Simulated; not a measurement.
A set of 12 reactions (isomerisation), with CCSD(T)/CBS values in kJ/mol:

| reaction | ΔE |
| --- | --- |
| `NB1CC1=O` → `BCOC#N` | 115.0 |
| `N=C1BCO1` → `B1C=NCO1` | -242.3 |
| `C=C([SiH3])OC` → `CC(C)[Si]O` | -147.1 |
| `CC1=C(F)NC1` → `CNC#CCF` | 58.8 |
| `C[SiH2]C1=C[SiH2]1` → `C=C=C([SiH3])[SiH3]` | 18.8 |
| `C=C(F)C[SiH3]` → `C=C(C)[SiH2]F` | -200.8 |
| `CCCBO` → `BC(C)(C)O` | 205.3 |
| `C=C[SiH](C)S` → `C=C(C)S[SiH3]` | 80.5 |
| `C=C([SiH3])OC` → `CC1(O)C[SiH2]1` | 11.8 |
| `[NH2][SnH]([F])[O][SiH3]` → `N[SiH](F)[O][SnH3]` | -158.1 |
| `C=C(F)SC` → `C=C(F)CS` | -10.5 |
| `CC1N=C1N` → `C#CNCN` | 62.1 |

Gas-phase electronic energies from the program, PBE0-D4/def2-TZVP geometries. CBS: MP2 limit from def2 TZ/QZ plus the TZ coupled-cluster correction, frozen cores. Functionals use def2-TZVPP. B3LYP here is the variant with VWN-RPA as its local correlation; programs differ in this. def2 core potentials past Kr. For Sn outer-core shells are correlated without core-valence functions, which leaves a few kJ/mol of doubt a bond. One conformer a species, not always the lowest. Close contacts that the SMILES don't draw, and that count in the energies: O···B 1.66 Å in `BC(C)(C)O`.

Problem. Give the mean, mean absolute and largest difference (level minus CCSD(T)/CBS, kJ/mol) for: r2SCAN-D4, PBE0-D4, B3LYP-D4, ωB97X-V, ωB97M-V, B2PLYP, PBE, HF/def2-TZVPP, MP2/def2-TZVPP, SCS-MP2/def2-TZVPP, CCSD/def2-TZVPP, HF/def2-QZVPP, MP2/CBS(def2), CCSD/CBS(def2). (Estimate.)

Solution. The calculation gave: 
```tsv
level	mean	mean absolute	largest
r2SCAN-D4	5.9	9.8	20.9
PBE0-D4	6.2	10.9	26.9
B3LYP-D4	1.4	8.6	-19.8
ωB97X-V	4.8	6.8	18.7
ωB97M-V	1.6	5.2	11.7
B2PLYP	0.4	6.1	-15.5
PBE	8.7	13.2	31.8
HF/def2-TZVPP	-2.9	20.5	-48.1
MP2/def2-TZVPP	-1.9	4.3	8.5
SCS-MP2/def2-TZVPP	-2.1	5.1	-20.9
CCSD/def2-TZVPP	-1.7	4.5	-12.4
HF/def2-QZVPP	-2.7	20.5	-47.5
MP2/CBS(def2)	-1.2	4.4	-11.5
CCSD/CBS(def2)	-1.0	2.7	5.8
```

The largest T1 diagnostic in the set is 0.016, for `NB1CC1=O` (customary mark 0.02).

CCSD(T)/CBS is a level of theory with its own doubt, and the functionals carry their triple-zeta basis error, so these figures describe this set and don't rank the functionals.

Wall times of runs on species here (9 to 14 atoms): PBE0-D4/def2-TZVPP single point (23 runs), 1.2 to 7 s each on 2 to 4 threads; wB97X-V/def2-TZVPP single point (23 runs), 2.9 to 17 s each on 2 to 4 threads; MP2/def2-QZVPP single point (23 runs), 3.8 to 59 s each on 2 to 4 threads, plus one NVIDIA H100 GPU for 2 of the runs; CCSD(T)/def2-TZVPP single point (23 runs), 6 s to 6.8 min each on 2 to 4 threads, plus one NVIDIA H100 GPU for 2 of the runs. They ran on various AMD EPYC, Arm Neoverse and Intel Xeon processors. The hosts and some GPUs were shared, and the program was a development build.
